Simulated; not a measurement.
System: CH$_{7}$N$_{2}$Si, net charge 0, doublet state. It need not be the lowest isomer of its formula. SMILES: C[Si](N)N
Geometry from a B3LYP-D3(BJ)/def2-TZVP optimisation:
```xyz
11

C      1.5264    -0.8564     0.2954
Si    -0.0278    -0.0566    -0.4195
N     -1.5089    -0.6880     0.1919
N      0.0189     1.5944     0.1066
H      1.5367    -0.7363     1.3831
H      2.4316    -0.4057    -0.1175
H      1.5477    -1.9228     0.0674
H     -2.0454    -1.3937    -0.2816
H     -2.0058    -0.2606     0.9585
H     -0.7093     2.2329    -0.1760
H      0.9049     2.0719     0.1772
```
Charge 0, spin multiplicity 2.

Atomisation energy built up term by term with the program (kcal/mol; UHF references for open shells; valence terms freeze the core; atomic spin-orbit terms are left out). Basis-set limits of correlation are two-point, X^-3; Hartree-Fock from the larger set.

```tsv
term	basis	kcal/mol
Hartree-Fock	cc-pV(Q+d)Z	?
CCSD correlation	CBS(cc-pV(T+d)Z,cc-pV(Q+d)Z)	254.44
(T)	CBS(cc-pV(T+d)Z,cc-pV(Q+d)Z)	?
core correlation	cc-pwCVTZ	2.56
scalar relativity (X2C)	cc-pVTZ-DK against cc-pVTZ	-1.43
sum: De		?
```

Task: Some entries are withheld; supply them.

Result: 
- Hartree-Fock, kcal/mol: 654.65
- (T), kcal/mol: 14.35
- sum: De, kcal/mol: 924.6
